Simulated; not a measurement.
Reactions of FH$_{4}$InSi (`[F][InH][SiH3]`).

Calculated with an electronic-structure code (gas phase, PBE0-D4/def2-TZVP geometries, no zero-point term in ΔE). CCSD(T)/CBS is the MP2 limit (def2-TZVPP, def2-QZVPP) plus CCSD(T) − MP2 in def2-TZVPP, frozen cores. This one scheme is used for every species. def2 core potentials past Kr. For Ge, I, In, Se outer-core shells are correlated without core-valence functions, which leaves a few kJ/mol of doubt a bond. Scalar relativity is left out up to krypton. One conformer a species, not always the lowest.

Problem. Order these by ΔE at CCSD(T)/CBS, lowest first. (Best estimate.)
A. `[F][InH][SiH3]` + `CSS` → `CSS[SiH3]` + `[F][InH2]`
B. `[F][InH][SiH3]` + `C[S][Ge][OH]` → `[CH3][In]([F])[SiH3]` + `[OH][Ge][SH]`
C. `[F][InH][SiH3]` + `O[SiH2]F` → `F[SiH2]O[SiH3]` + `[F][InH2]`
D. `[F][InH][SiH3]` + H₂Se → `[F][InH][SeH]` + SiH₄
E. `[F][InH][SiH3]` + `C[S][GeH3]` → `CS[SiH3]` + `[F][InH][GeH3]`
F. `[F][InH][SiH3]` + `CI` → `[F][InH][CH2]I` + SiH₄
G. `[F][InH][SiH3]` + `[SiH3]CS` → `[SiH3]C([SiH3])S` + `[F][InH2]`

Solution. D (-0.85 eV), C (-0.69 eV), B (-0.49 eV), E (-0.36 eV), A (-0.24 eV), G (+0.33 eV), F (+0.41 eV).

Largest T1 diagnostic: 0.016, for `[F][InH2]`.

Wall times of runs on species here (3 to 12 atoms): PBE0-D4/def2-TZVPP single point (19 runs), 0.45 to 7.5 s each; PBE0-D4/def2-TZVP vibrational analysis (17 runs), 4.5 s to 3.4 min each. They ran on 2 to 4 threads of various AMD EPYC and Arm Neoverse processors (where recorded). Some hosts were shared, and the program was a development build.
